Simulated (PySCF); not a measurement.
Gas-phase reaction: 4 BrF + 2 CF = 2 CF3Br + Br2

Method: PySCF energies (xtb for GFN2) plus ideal-gas RRHO corrections (1 bar). † marks an energy on the PBE0/def2-TZVP geometry and frequencies; other levels use their own. MP2 and CCSD(T) freeze the core. Open shells (unrestricted): CF (multiplicity 2, electronic degeneracy 4); the rest are closed-shell singlets. GFN2 has no spin-polarisation term. Spin-orbit splitting is ignored; it lowers the true energy and changes the entropy of CF. Br: all electrons, no relativistic terms. MP2 isn't extrapolated to the basis-set limit; its ΔH°(298 K) is -1679.7 kJ in def2-SVP and -1616.2 kJ in def2-TZVPP. CCSD(T) isn't extrapolated to the basis-set limit; its ΔH°(298 K) is -1591.4 kJ in def2-SVP and -1526.7 kJ in def2-TZVPP. The harmonic model lacks anharmonicity and excited electronic states, which grow with temperature; levels with a mode under 35 cm⁻¹ are left out.

ΔH° and ΔS° at 298 K: CCSD(T)/def2-SVP† -1591 kJ, -501 J/K; GFN2-xTB -1612 kJ, -496 J/K; HF/def2-TZVP† -1394 kJ, -501 J/K; MP2/def2-TZVPP† -1616 kJ, -501 J/K; PBE/def2-SVP -1652 kJ, -499 J/K; PBE/def2-TZVP† -1527 kJ, -501 J/K.

Problem. With the heat capacities included, give log10 K (1 bar) at 600, 1200, 1400, 2000, 2500 K from CCSD(T)/def2-SVP†, GFN2-xTB, HF/def2-TZVP†, MP2/def2-TZVPP†, PBE/def2-SVP, PBE/def2-TZVP†.

Solution. 
```json
[
 {"T (K)": "600", "CCSD(T)/def2-SVP†": "112.3", "GFN2-xTB": "114.4", "HF/def2-TZVP†": "95.2", "MP2/def2-TZVPP†": "114.5", "PBE/def2-SVP": "117.7", "PBE/def2-TZVP†": "106.8"},
 {"T (K)": "1200", "CCSD(T)/def2-SVP†": "43.2", "GFN2-xTB": "44.5", "HF/def2-TZVP†": "34.6", "MP2/def2-TZVPP†": "44.3", "PBE/def2-SVP": "45.9", "PBE/def2-TZVP†": "40.4"},
 {"T (K)": "1400", "CCSD(T)/def2-SVP†": "33.4", "GFN2-xTB": "34.5", "HF/def2-TZVP†": "26.0", "MP2/def2-TZVPP†": "34.3", "PBE/def2-SVP": "35.7", "PBE/def2-TZVP†": "31.0"},
 {"T (K)": "2000", "CCSD(T)/def2-SVP†": "15.8", "GFN2-xTB": "16.8", "HF/def2-TZVP†": "10.7", "MP2/def2-TZVPP†": "16.5", "PBE/def2-SVP": "17.5", "PBE/def2-TZVP†": "14.2"},
 {"T (K)": "2500", "CCSD(T)/def2-SVP†": "7.7", "GFN2-xTB": "8.6", "HF/def2-TZVP†": "3.6", "MP2/def2-TZVPP†": "8.2", "PBE/def2-SVP": "9.1", "PBE/def2-TZVP†": "6.4"}
]
```
